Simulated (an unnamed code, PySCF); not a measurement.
Al(H)2(Me)(MeCN) (C3H8AlN), SMILES CC#N.[CH3][AlH2] (of its parts, which are bonded in the computed structure), neutral, multiplicity 1. Atoms are numbered in the order given.

```xyz
13

Al    -1.6788     0.3998     0.2403
H     -2.2857    -0.6687     1.2683
H     -2.3525     0.4671    -1.2118
C     -0.9179     2.0715     0.9855
H     -1.7246     2.7507     1.3155
H     -0.3178     2.6298     0.2454
H     -0.2779     1.8893     1.8669
C      2.2326    -1.8575    -0.9023
C      1.0112    -1.1564    -0.5464
N      0.0401    -0.6021    -0.2652
H      3.1046    -1.3072    -0.5183
H      2.3107    -1.9384    -1.9970
H      2.2231    -2.8677    -0.4659
```
Charge 0, spin multiplicity 1.

Geometry optimised at B3LYP-D3(BJ)/def2-SVP. The structure was generated by enumeration; whether it is a known compound was not checked.

Two levels are set side by side: PBE-D3(BJ)/def2-SVP (unnamed code) and B3LYP-D3(BJ)/def2-SVP (unnamed code). Each level has its own optimised geometry; the coordinates shown are those of the second. Frequencies come from the Hessian of PySCF at each geometry. Differences are taken from unrounded values.

```csv
quantity,B3LYP-D3(BJ)
mean bond length (Å),1.372
bond Al1–C4 (Å),1.982
bond Al1–N10 (Å),2.053
bond C8–C9 (Å),1.453
bond C9–N10 (Å),1.153
bond Al1–H2 (Å),1.602
bond Al1–H3 (Å),1.602
bond C4–H5 (Å),1.105
bond C4–H6 (Å),1.104
bond C4–H7 (Å),1.104
bond C8–H11 (Å),1.100
bond C8–H12 (Å),1.100
bond C8–H13 (Å),1.100
highest harmonic wavenumber (cm⁻¹),3145
mean harmonic wavenumber (cm⁻¹),1273
zero-point energy (kcal/mol),60.05
```

Q: What does PBE-D3(BJ) give, and how far is it from B3LYP-D3(BJ)? (An estimate is asked for; the answer gives what the named calculation found.)

A: 
```json
[
 {"quantity": "mean bond length (Å)", "PBE-D3(BJ)": "1.378", "PBE-D3(BJ) minus B3LYP-D3(BJ)": "0.006"},
 {"quantity": "bond Al1–C4 (Å)", "PBE-D3(BJ)": "1.989", "PBE-D3(BJ) minus B3LYP-D3(BJ)": "0.007"},
 {"quantity": "bond Al1–N10 (Å)", "PBE-D3(BJ)": "2.040", "PBE-D3(BJ) minus B3LYP-D3(BJ)": "-0.013"},
 {"quantity": "bond C8–C9 (Å)", "PBE-D3(BJ)": "1.449", "PBE-D3(BJ) minus B3LYP-D3(BJ)": "-0.003"},
 {"quantity": "bond C9–N10 (Å)", "PBE-D3(BJ)": "1.166", "PBE-D3(BJ) minus B3LYP-D3(BJ)": "0.013"},
 {"quantity": "bond Al1–H2 (Å)", "PBE-D3(BJ)": "1.617", "PBE-D3(BJ) minus B3LYP-D3(BJ)": "0.015"},
 {"quantity": "bond Al1–H3 (Å)", "PBE-D3(BJ)": "1.617", "PBE-D3(BJ) minus B3LYP-D3(BJ)": "0.015"},
 {"quantity": "bond C4–H5 (Å)", "PBE-D3(BJ)": "1.112", "PBE-D3(BJ) minus B3LYP-D3(BJ)": "0.007"},
 {"quantity": "bond C4–H6 (Å)", "PBE-D3(BJ)": "1.111", "PBE-D3(BJ) minus B3LYP-D3(BJ)": "0.006"},
 {"quantity": "bond C4–H7 (Å)", "PBE-D3(BJ)": "1.111", "PBE-D3(BJ) minus B3LYP-D3(BJ)": "0.006"},
 {"quantity": "bond C8–H11 (Å)", "PBE-D3(BJ)": "1.108", "PBE-D3(BJ) minus B3LYP-D3(BJ)": "0.008"},
 {"quantity": "bond C8–H12 (Å)", "PBE-D3(BJ)": "1.108", "PBE-D3(BJ) minus B3LYP-D3(BJ)": "0.008"},
 {"quantity": "bond C8–H13 (Å)", "PBE-D3(BJ)": "1.108", "PBE-D3(BJ) minus B3LYP-D3(BJ)": "0.008"},
 {"quantity": "highest harmonic wavenumber (cm⁻¹)", "PBE-D3(BJ)": "3085", "PBE-D3(BJ) minus B3LYP-D3(BJ)": "-60"},
 {"quantity": "mean harmonic wavenumber (cm⁻¹)", "PBE-D3(BJ)": "1238", "PBE-D3(BJ) minus B3LYP-D3(BJ)": "-35"},
 {"quantity": "zero-point energy (kcal/mol)", "PBE-D3(BJ)": "58.41", "PBE-D3(BJ) minus B3LYP-D3(BJ)": "-1.64"}
]
```

GGA bonds tend to be longer and softer than those of functionals with exact exchange. Differences between two approximate levels are no errors against the true value.
